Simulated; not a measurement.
The gradient vanishes at this geometry of CH7NSi (point group C1).

```xyz
10

N      1.3831     0.5875     0.2009
C      0.4794    -0.4881    -0.1909
Si    -1.3017    -0.0243     0.2127
H      2.3482     0.3406     0.0211
H      1.1896     1.4311    -0.3236
H      0.5470    -0.7905    -1.2483
H      0.7182    -1.3805     0.3978
H     -2.2296    -1.0629    -0.3137
H     -1.6342     1.2764    -0.4343
H     -1.4998     0.1108     1.6786
```
Charge 0, spin multiplicity 1.

Problem. A frequency calculation with PBE0/def2-TZVP, restricted follows. What does it show?

Solution. Minimum. Modes (cm⁻¹): 157, 229, 255, 519, 595, 714, 790, 900, 923, 941, 948, 1087, 1110, 1259, 1347, 1472, 1663, 2209, 2218, 2236, 2970, 3068, 3524, 3606.
